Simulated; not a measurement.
Harmonic frequencies (cm⁻¹) at PBE0-D4/def2-TZVP from the program: 17, 37, 85, 112, 175, 344, 402, 508, 525, 608, 640, 648, 751, 811, 864, 871, 874, 899, 934, 937, 951, 1034, 2156, 2159, 2180, 2190, 2205, 2209, 2218, 2220.

Each molecule was computed in one conformer, which needn't be the lowest.

Q: Which molecule is it?
A. `[SiH3]O[SiH2][GeH3]`
B. `[OH][GeH]([SiH3])[SiH3]`
C. `[OH][GeH2][SiH2][SiH3]`
D. `[SiH3][SiH2][O][GeH3]`

A: D.

Wall times of runs on species here: PBE0-D4/def2-TZVP vibrational analysis (4 runs), 1.8 to 3.6 min each. They ran on 4 threads of various Intel Xeon processors (where recorded). Some shared hosts; development build.
